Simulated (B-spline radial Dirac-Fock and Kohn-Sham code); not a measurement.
## Relativistic shifts of the levels of No⁷⁺

System: nobelium as No⁷⁺, [Rn] 5f9.

Both columns are ΔSCF binding energies of the configuration average from a B-spline atomic structure program: non-relativistic Hartree-Fock with a point nucleus, and Dirac-Fock with a finite nucleus and the Coulomb interaction alone, averaged over the two j levels with weights 2j+1.

```
shell  Hartree-Fock (eV)  Dirac-Fock (eV)  shift (eV)  shift (%)
   1s           125253.1         150390.5   +25137.34     +20.07
   2s            22431.0          29515.4    +7084.46     +31.58
   2p            21753.1          24221.3    +2468.21     +11.35
   3s             5994.2           7847.6    +1853.47     +30.92
   3p             5656.2           6372.7     +716.48     +12.67
   3d             5031.0           4998.3      -32.79      -0.65
   4s             1713.8           2240.5     +526.70     +30.73
   4p             1550.8           1747.6     +196.81     +12.69
   4d             1247.4           1233.9      -13.44      -1.08
   4f              822.0            761.5      -60.48      -7.36
   5s              482.1            622.1     +139.99     +29.04
   5p              412.2            458.4      +46.15     +11.20
   5d              286.2            277.5       -8.64      -3.02
   5f              135.1            120.5      -14.53     -10.76
   6s              146.0            177.5      +31.47     +21.55
   6p              120.2            128.6       +8.48      +7.06
```

Relativity binds 1s, 2s, 2p, 3s, 3p, 4s, 4p, 5s, 5p, 6s, 6p more strongly, among those listed most of all 2s in relative terms, and 3d, 4d, 4f, 5d, 5f more weakly, because the contracted s and p shells screen the nucleus better.

Values without a named source are computed, but for edge energies of neutral atoms, which are taken from tables.
